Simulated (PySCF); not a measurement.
Calculation: PySCF 2.14.0 with PBE0-D3(BJ)/def2-TZVP // PBE0-D3(BJ)/def2-SVP. All species are isolated molecules in the gas phase. Excitations are Tamm–Dancoff values on a coarser integration grid. The basis has no diffuse functions, so Rydberg states are missing or too high.

Reference species (SMILES): `c1c2ccoc2ccc1` (neutral, multiplicity 1).

```json
{
  "S1–T1 gap (TDA)": "1.59 eV",
  "hole reorganisation energy (four-point)": "0.346 eV",
  "LUMO": "-0.70 eV",
  "S1 oscillator strength": "0.033"
}
```

Changed species: `c1ccc2[nH]ccc2c1` (E = [NH]; the reference has E = O).

Task: Give the shifts of the S1–T1 gap (TDA), hole reorganisation energy (four-point), LUMO and S1 oscillator strength.

Result: the S1–T1 gap (TDA) decreases by 0.04 eV, to 1.55 eV; the hole reorganisation energy (four-point) drops by 0.025 eV, to 0.321 eV; the LUMO increases by 0.33 eV, to -0.37 eV; the S1 oscillator strength goes up by 0.027, to 0.060.
